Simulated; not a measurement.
A set of 12 reactions (ligand exchange), with CCSD(T)/CBS values in kJ/mol:

```
                                                                            reaction      ΔE
                                `[GeH3][SeH]` + `NB(O)Cl` → `NB(Cl)[O][GeH3]` + H₂Se    38.3
           `C=C[SiH2][AlH2]` + `C[Si](O)(F)F` → `C[Si](F)(F)[O][AlH2]` + `C=C[SiH3]`  -167.7
                                      `C[SiH](O)[SiH3]` + HCl → `C[SiH](O)Cl` + SiH₄  -124.2
                          `ClB[CH2][SnH3]` + `N[SiH3]` → `[SiH3][NH][SnH3]` + `CBCl`     2.8
                                         `BNC=C=C` + `CC(N)F` → `BNC(C)F` + `C=C=CN`    15.1
                                      `BBr` + `C=C([SiH3])S` → `BSC(=C)[SiH3]` + HBr   -19.2
                               `CN[C](O)(F)[GaH2]` + PH₃ → `[PH2][GaH2]` + `CNC(O)F`   -86.4
`[SiH3]OC([SiH3])S` + `[AlH2][NH][SiH3]` → `[AlH2][N]([SiH3])[SiH3]` + `OC([SiH3])S`    47.1
                            `[NH2][AlH][CH2]Br` + CH₃NH₂ → `C[NH][AlH][NH2]` + `CBr`   -80.8
                           `[SiH3]N[SiH](Cl)Cl` + `BN` → `BN[SiH3]` + `N[SiH](Cl)Cl`    16.4
                                                    `BBr` + `C=CCN` → `BNCC=C` + HBr   -74.1
               `C[O][W](=[S])(=[S])[N](C)C` + H–F → `C[O][W]([F])(=[S])=[S]` + `CNC`   -11.3
```

Gas-phase electronic energies from the program, PBE0-D4/def2-TZVP geometries. CBS: MP2 limit from def2 TZ/QZ plus the TZ coupled-cluster correction, frozen cores. This one scheme is used for every species. Functionals use def2-TZVPP. B3LYP here is the variant with VWN-RPA as its local correlation; programs differ in this. def2 core potentials past Kr. For Br, Ga, Ge, Se, Sn, W outer-core shells are correlated without core-valence functions, which leaves a few kJ/mol of doubt a bond. Scalar relativity is left out up to krypton. Each species was taken in one conformer, which may not be the lowest. Close contacts that the SMILES don't draw, and that count in the energies: Br···Al 2.84 Å in `[NH2][AlH][CH2]Br`.

Task: Give the mean, mean absolute and largest difference (level minus CCSD(T)/CBS, kJ/mol) for: r2SCAN-D4, PBE0-D4, B3LYP-D4, ωB97X-V, ωB97M-V, PBE, r2SCAN, HF/def2-TZVPP, SCS-MP2/def2-TZVPP, CCSD/def2-TZVPP, HF/def2-QZVPP, SCS-MP2/def2-QZVPP, MP2/CBS(def2), CCSD/CBS(def2). (An estimate is asked.)

Result: Computed: 
```csv
level,mean,mean absolute,largest
r2SCAN-D4,-2.0,4.5,-25.1
PBE0-D4,1.2,6.7,19.5
B3LYP-D4,-2.0,4.1,-18.5
ωB97X-V,-2.7,3.6,-26.4
ωB97M-V,-2.9,4.0,-22.6
PBE,1.4,9.0,-32.2
r2SCAN,-2.3,4.9,-29.7
HF/def2-TZVPP,-8.5,14.3,-48.1
SCS-MP2/def2-TZVPP,-1.9,3.7,-11.6
CCSD/def2-TZVPP,-1.4,2.3,-6.8
HF/def2-QZVPP,-9.4,15.0,-49.3
SCS-MP2/def2-QZVPP,-2.1,3.8,-12.5
MP2/CBS(def2),0.5,4.3,18.1
CCSD/CBS(def2),-1.1,2.1,-7.3
```

The largest T1 diagnostic in the set is 0.022, for `C[O][W]([F])(=[S])=[S]` (customary mark 0.02).

CCSD(T)/CBS is a level of theory with its own doubt, and the functionals carry their triple-zeta basis error, so these figures describe this set and don't rank the functionals.

Wall times of runs on species here (2 to 17 atoms): PBE0-D4/def2-TZVPP single point (46 runs), 0.15 to 8 s each on 2 to 8 threads, plus one NVIDIA H100 GPU for 2 of the runs; r2SCAN-D4/def2-TZVPP single point (46 runs), 0.5 to 8.6 s each on 2 to 8 threads, plus one NVIDIA H100 GPU for 2 of the runs; B97M-V/def2-TZVPP single point (41 runs), 0.45 to 15 s each on 2 to 8 threads, plus one NVIDIA H100 GPU for 2 of the runs; CCSD(T)/def2-QZVPP single point (9 runs), 0.75 to 49 s each on 2 to 4 threads; PBE0-D4/def2-TZVP relaxation (46 runs), 0.65 s to 2.1 min each on 2 to 8 threads, plus one NVIDIA H100 GPU for 2 of the runs; PBE0-D4/def2-TZVP vibrational analysis (40 runs), 1.2 s to 3.4 min each on 2 to 8 threads, plus one NVIDIA H100 GPU for one of the runs. They ran on various AMD EPYC, Arm Neoverse and Intel Xeon processors (where recorded). Some hosts and some GPUs were shared, so the times are rough. The program was a development build.
